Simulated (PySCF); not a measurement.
Molecule: methyl (Z)-3-fluoroprop-2-enoate, C4H5FO2, charge 0, multiplicity 1. 
Coordinates optimised at B3LYP-D3(BJ)/def2-TZVP (unnamed code):
```xyz
12

C     -2.2777    -0.3477    -0.4841
O     -0.8545    -0.1627    -0.4673
C     -0.3126     0.0437     0.7441
O     -0.9522     0.0770     1.7690
C      1.1498     0.2288     0.7162
C      1.9767     0.2180    -0.3228
F      1.6079     0.0278    -1.5875
H     -2.5372    -0.4989    -1.5278
H     -2.7811     0.5323    -0.0855
H     -2.5561    -1.2162     0.1117
H      1.5933     0.3954     1.6873
H      3.0458     0.3658    -0.2322
```
Charge 0, spin multiplicity 1.

Dispersion corrections to the total energy (kcal/mol) from the dftd3 and dftd4 libraries through PySCF: D3(BJ) without and D4 with the three-body term, each with the damping fitted for the functional named.

| functional | D3(BJ) | D4 |
|---|---|---|
| PBE0 | -4.51 | -4.48 |
| TPSSh | -6.01 | -6.57 |
| BHLYP | -6.80 | -5.81 |
| HF | ___ | -20.23 |
| HSE06 | -3.32 | -4.13 |
| B2GP-PLYP | ___ | -2.24 |
| PW6B95 | ___ | -4.58 |

Problem. What belongs in the gaps?

Solution. 
- HF, D3(BJ): -42.49
- B2GP-PLYP, D3(BJ): -2.89
- PW6B95, D3(BJ): -2.48
